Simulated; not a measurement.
BH7O2Si2. The species carries charge 0 and has multiplicity 1. The bonds changed during the relaxation, so this is another structure than the one it started from.

```json
{"atom": "B1", "x (Å)": "1.104", "y (Å)": "0.116", "z (Å)": "0.649"}
{"atom": "Si2", "x (Å)": "0.847", "y (Å)": "1.415", "z (Å)": "-0.683"}
{"atom": "O3", "x (Å)": "-0.342", "y (Å)": "1.303", "z (Å)": "-1.773"}
{"atom": "Si4", "x (Å)": "-0.525", "y (Å)": "-0.970", "z (Å)": "0.958"}
{"atom": "O5", "x (Å)": "-1.573", "y (Å)": "-0.656", "z (Å)": "-0.336"}
{"atom": "H6", "x (Å)": "1.689", "y (Å)": "-0.303", "z (Å)": "-0.410"}
{"atom": "H7", "x (Å)": "1.927", "y (Å)": "0.316", "z (Å)": "1.492"}
{"atom": "H8", "x (Å)": "1.831", "y (Å)": "2.361", "z (Å)": "-1.273"}
{"atom": "H9", "x (Å)": "-1.013", "y (Å)": "0.650", "z (Å)": "-1.479"}
{"atom": "H10", "x (Å)": "-1.236", "y (Å)": "-0.610", "z (Å)": "2.221"}
{"atom": "H11", "x (Å)": "-0.329", "y (Å)": "-2.450", "z (Å)": "1.007"}
{"atom": "H12", "x (Å)": "-2.379", "y (Å)": "-1.173", "z (Å)": "-0.374"}
```

Question: List the harmonic frequencies (cm⁻¹, unscaled) at PBE0-D4/def2-TZVP. (Best estimate.)

Answer: Computed: 84, 180, 192, 231, 247, 327, 414, 479, 574, 600, 660, 722, 758, 782, 796, 824, 855, 913, 964, 987, 1001, 1077, 1130, 2088, 2173, 2180, 2220, 2621, 3519, 3913.

Question: Is this a minimum?

Answer: Yes, all 30 modes are real.

Question: Give the ideal-gas thermochemistry at 298.15 K and 1 bar (rigid rotor, harmonic oscillator; point group C1, symmetry number 1).

Answer: Zero-point energy 200.4 kJ/mol; H(298) − E = 223.6 kJ/mol; entropy 356.9 J/(mol·K), of which translation 167.0, rotation 114.4, vibration 75.5; G(298) − E = 117.2 kJ/mol. Modes under 100 cm⁻¹ are hindered rotations or soft bends, so the harmonic entropy is rough.

Question: And at 400, 500, 600, 800 and 1000 K?

Answer: 
```tsv
T (K)	H − E (kJ/mol)	S (J/mol/K)	G − E (kJ/mol)
400	238.2	398.9	78.6
500	255.0	436.2	36.9
600	273.5	469.9	-8.5
800	314.3	528.5	-108.5
1000	358.8	578.1	-219.3
```

Wall times of runs on this molecule (12 atoms): PBE0-D4/def2-TZVP relaxation, 50 s; PBE0-D4/def2-TZVP vibrational analysis, 3.2 min. They ran on 4 threads of Arm Neoverse V1. The hosts were shared, so the times are rough. The program was a development build.
